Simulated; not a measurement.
Fm9+, 91 electrons, occupied as [Rn] 5f5.

Method: non-relativistic Kohn-Sham, PBE, spin-polarised, spherical densities, point nucleus; open shells are filled with parallel spins first (spin-orbit coupling, left out, can overturn this in heavy ions); relativity is left out, which matters for an element this heavy; computed with a radial shooting solver on a logarithmic mesh with Libxc functionals.

Energy parts (eV):
| part | energy |
|---|---|
| total | -850727.70 |
| kinetic | 850579.36 |
| electron-nucleus | -2004109.91 |
| Hartree | 316214.07 |
| exchange-correlation | -13411.22 |

Orbitals (lengths in bohr, moments of r in powers of bohr; <r^-3> diverges for s and p1/2):
[
 {"orbital": "1s down", "occ.": "1", "eigenvalue (eV)": "-119616.7", "<r^4>": "2.341e-07", "<r^-3>": "-"},
 {"orbital": "1s up", "occ.": "1", "eigenvalue (eV)": "-119616.7", "<r^4>": "2.341e-07", "<r^-3>": "-"},
 {"orbital": "2s up", "occ.": "1", "eigenvalue (eV)": "-21235.23", "<r^4>": "0.00003614", "<r^-3>": "-"},
 {"orbital": "2s down", "occ.": "1", "eigenvalue (eV)": "-21235.12", "<r^4>": "0.00003613", "<r^-3>": "-"},
 {"orbital": "2p up", "occ.": "3", "eigenvalue (eV)": "-20608.50", "<r^4>": "0.00002229", "<r^-3>": "36510"},
 {"orbital": "2p down", "occ.": "3", "eigenvalue (eV)": "-20608.43", "<r^4>": "0.00002229", "<r^-3>": "36510"},
 {"orbital": "3s up", "occ.": "1", "eigenvalue (eV)": "-5621.140", "<r^4>": "0.001131", "<r^-3>": "-"},
 {"orbital": "3s down", "occ.": "1", "eigenvalue (eV)": "-5619.778", "<r^4>": "0.001131", "<r^-3>": "-"},
 {"orbital": "3p up", "occ.": "3", "eigenvalue (eV)": "-5309.009", "<r^4>": "0.0009727", "<r^-3>": "8418"},
 {"orbital": "3p down", "occ.": "3", "eigenvalue (eV)": "-5307.754", "<r^4>": "0.0009727", "<r^-3>": "8419"},
 {"orbital": "3d up", "occ.": "5", "eigenvalue (eV)": "-4725.712", "<r^4>": "0.0006096", "<r^-3>": "1546"},
 {"orbital": "3d down", "occ.": "5", "eigenvalue (eV)": "-4724.783", "<r^4>": "0.0006095", "<r^-3>": "1546"},
 {"orbital": "4s up", "occ.": "1", "eigenvalue (eV)": "-1597.825", "<r^4>": "0.02051", "<r^-3>": "-"},
 {"orbital": "4s down", "occ.": "1", "eigenvalue (eV)": "-1597.317", "<r^4>": "0.02048", "<r^-3>": "-"},
 {"orbital": "4p up", "occ.": "3", "eigenvalue (eV)": "-1449.399", "<r^4>": "0.02070", "<r^-3>": "2269"},
 {"orbital": "4p down", "occ.": "3", "eigenvalue (eV)": "-1448.855", "<r^4>": "0.02067", "<r^-3>": "2269"},
 {"orbital": "4d up", "occ.": "5", "eigenvalue (eV)": "-1171.561", "<r^4>": "0.02053", "<r^-3>": "387.5"},
 {"orbital": "4d down", "occ.": "5", "eigenvalue (eV)": "-1170.909", "<r^4>": "0.02048", "<r^-3>": "387.5"},
 {"orbital": "4f up", "occ.": "7", "eigenvalue (eV)": "-783.6221", "<r^4>": "0.01848", "<r^-3>": "104.8"},
 {"orbital": "4f down", "occ.": "7", "eigenvalue (eV)": "-782.5870", "<r^4>": "0.01842", "<r^-3>": "104.7"},
 {"orbital": "5s up", "occ.": "1", "eigenvalue (eV)": "-473.5181", "<r^4>": "0.3137", "<r^-3>": "-"},
 {"orbital": "5s down", "occ.": "1", "eigenvalue (eV)": "-469.3589", "<r^4>": "0.3125", "<r^-3>": "-"},
 {"orbital": "5p up", "occ.": "3", "eigenvalue (eV)": "-412.1071", "<r^4>": "0.3618", "<r^-3>": "599.9"},
 {"orbital": "5p down", "occ.": "3", "eigenvalue (eV)": "-407.8577", "<r^4>": "0.3608", "<r^-3>": "603.0"},
 {"orbital": "5d up", "occ.": "5", "eigenvalue (eV)": "-302.1884", "<r^4>": "0.5070", "<r^-3>": "90.11"},
 {"orbital": "5d down", "occ.": "5", "eigenvalue (eV)": "-297.8180", "<r^4>": "0.5083", "<r^-3>": "90.50"},
 {"orbital": "6s up", "occ.": "1", "eigenvalue (eV)": "-168.2035", "<r^4>": "4.770", "<r^-3>": "-"},
 {"orbital": "5f up", "occ.": "5", "eigenvalue (eV)": "-166.9756", "<r^4>": "1.139", "<r^-3>": "17.42"},
 {"orbital": "6s down", "occ.": "1", "eigenvalue (eV)": "-166.1498", "<r^4>": "4.917", "<r^-3>": "-"},
 {"orbital": "5f down", "occ.": "0", "eigenvalue (eV)": "-162.7547", "<r^4>": "1.180", "<r^-3>": "17.34"},
 {"orbital": "6p up", "occ.": "3", "eigenvalue (eV)": "-146.4754", "<r^4>": "6.182", "<r^-3>": "145.0"},
 {"orbital": "6p down", "occ.": "3", "eigenvalue (eV)": "-144.7743", "<r^4>": "6.383", "<r^-3>": "140.3"},
 {"orbital": "6d up", "occ.": "0", "eigenvalue (eV)": "-110.2617", "<r^4>": "11.18", "<r^-3>": "19.15"},
 {"orbital": "6d down", "occ.": "0", "eigenvalue (eV)": "-109.1812", "<r^4>": "11.55", "<r^-3>": "18.55"},
 {"orbital": "7s up", "occ.": "0", "eigenvalue (eV)": "-83.4077", "<r^4>": "49.16", "<r^-3>": "-"},
 {"orbital": "7s down", "occ.": "0", "eigenvalue (eV)": "-82.8484", "<r^4>": "50.36", "<r^-3>": "-"},
 {"orbital": "7p up", "occ.": "0", "eigenvalue (eV)": "-74.7803", "<r^4>": "64.18", "<r^-3>": "49.79"},
 {"orbital": "7p down", "occ.": "0", "eigenvalue (eV)": "-74.2999", "<r^4>": "65.79", "<r^-3>": "48.91"}
]

The highest occupied level is 6p down at -144.77 eV. The configuration is held as typed, so some empty levels lie below it. The spin density at the nucleus is -0.505 e/bohr^3 (1s 0.005, 2s -0.594, 3s -1.198, 4s -0.256, 5s -3.424, 6s 4.963). Summed over all electrons, <r^2> = 34.79 bohr^2, which gives a Langevin (diamagnetic) susceptibility term of -27.6 x 10^-6 cm^3/mol. Virial ratio -V/T = 2.00017.

The run behind this took 0.2 s on one thread (processor not recorded).
